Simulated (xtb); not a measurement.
xtb was given this input:
```
$ xtb mol.xyz --gfn 2 --opt vtight --json

# file mol.xyz
8

F      1.90933462    -0.26730631    -1.25910572
Si     1.13616268    -0.05738826     0.12021378
F      1.72658883     1.22817674     0.75925610
F      1.59271776    -1.29729661     1.06379247
Si    -1.10980904     0.04877306    -0.16419211
F     -1.61514380     1.22668990    -1.03197655
F     -1.73823473    -1.23868923    -0.76856862
F     -1.94850904     0.21662904     1.27476967
```

**Question.** What dipole moment does GFN2-xTB (xtb) give?

**Answer.** 0.00 D

**Question.** Estimate the total energy at the end of the optimisation that GFN2-xTB returns for this input.

**Answer.** -32.2320 Eh
